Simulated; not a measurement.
The gradient vanishes at this geometry of C2H4OSi2 (point group C2v).

```xyz
9

O     -0.6434    -1.2732    -0.0277
C     -1.3772    -0.1485    -0.0962
Si    -0.5189     1.3922    -0.0570
Si     1.4273     0.4054     0.0961
C      0.6959    -1.1997     0.0669
H     -2.4338    -0.3717    -0.1684
H     -1.1641     2.7136    -0.1221
H      2.8724     0.6667     0.1956
H      1.1418    -2.1848     0.1128
```
Charge 0, spin multiplicity 1.

Question: Is this stationary point a minimum or a saddle point for PBE0/def2-TZVP, restricted as run? Give the evidence from the Hessian.

Answer: First-order saddle, 112i cm⁻¹. Vibrational wavenumbers (cm⁻¹): 112i, 387, 400, 415, 531, 542, 579, 632, 709, 714, 734, 859, 896, 1067, 1239, 1330, 1387, 2302, 2308, 3219, 3223. The lowest imaginary mode moves mainly H7, H8, H6, H9. Stepping along it and relaxing lowers the energy by 0.28 kcal/mol: the bonds are kept (that point against this one: another conformation, C–Si–Si–H torsions 154° against 180°), and the point group is then C2 (minimum). Another start of this set ends 84.3 kcal/mol lower than the final point (bonds 1 C–C, 2 C–H, 2 C–Si, 2 H–Si, 2 O–Si; Cs).
